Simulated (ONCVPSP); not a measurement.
**Pseudopotential generation for berkelium: ONCV, PBE, scalar-relativistic.**

| Item | Value |
| --- | --- |
| Element | berkelium (Bk) |
| Generator | ONCVPSP 4.0.1 |
| Type | optimised norm-conserving Vanderbilt (ONCV) |
| Functional | PBE |
| Relativity | scalar-relativistic |
| Frozen core | [Xe] 4f14 5d10 |
| Valence charge | 19 |
| Reference configuration | 5f9 6s2 6p6 7s1 7p1 |
| Partial waves | 6s+7s: rc 2.55 bohr, ncon 3, nbas 7, qcut 4.9 1/bohr, 3 projectors, debl 2.6 Ha; 6p+7p: rc 2.80 bohr, ncon 4, nbas 7, qcut 6.3 1/bohr, 2 projectors; d scattering state at 0.06 Ha: rc 2.15 bohr, ncon 3, nbas 8, qcut 4 1/bohr, 1 projector; 5f: rc 1.45 bohr, ncon 4, nbas 9, qcut 13.1 1/bohr, 2 projectors, debl 2.5 Ha |
| Local potential | polynomial inside 1.40 bohr (lpopt 5, dvloc0 0 Ha) |
| Core correction | Teter function, fcfact 5.75, rcfact 1.54 |

In the d channel the program set the typed energies aside and used 0.050 Ha.

All-electron outer shells of the reference configuration (PBE, scalar-relativistic, ld1.x):

```csv
shell,level (eV),outermost node (bohr),outermost maximum (bohr)
5d,-123.10,0.39,0.71
6s,-56.24,0.70,1.21
6p,-25.51,0.80,1.47
5f,-5.31,0.39,0.89
7s,-5.00,1.59,3.24
7p,-1.66,2.07,4.95
```

Does the generator finish with these settings?

Yes, a potential is produced and its reference levels are reproduced.

Estimate the cutoffs (Ha) at which the residual kinetic energy of the hardest occupied pseudo-wave falls to 1 and 0.1 mHa per electron.

60 Ha and 68 Ha.

What does a ghost test show?

No bound ghost flagged; GHOST(+) flagged for s at 59.4 eV, p at 75.5 eV.

Which valence shell sets the plane-wave cutoff?

5f: 60 Ha for 1 mHa per electron, against 6 Ha for 7s.

Tests: 5f9 6s2 6p6 7s2 7p0; 5f9 6s2 6p6 7s1 7p0; 5f9 6s2 6p6 7s0 7p0; 5f9 6s2 6p6 6d1 7s0 7p0. Which has the largest error in its energy relative to the reference configuration, and how large is it?

5f9 6s2 6p6 6d1 7s0 7p0, with -12 meV (all-electron minus pseudo) on +6.10 eV.

Time and hardware: the ONCVPSP run behind this needed 5.9 s of wall time on one thread (processor not recorded).
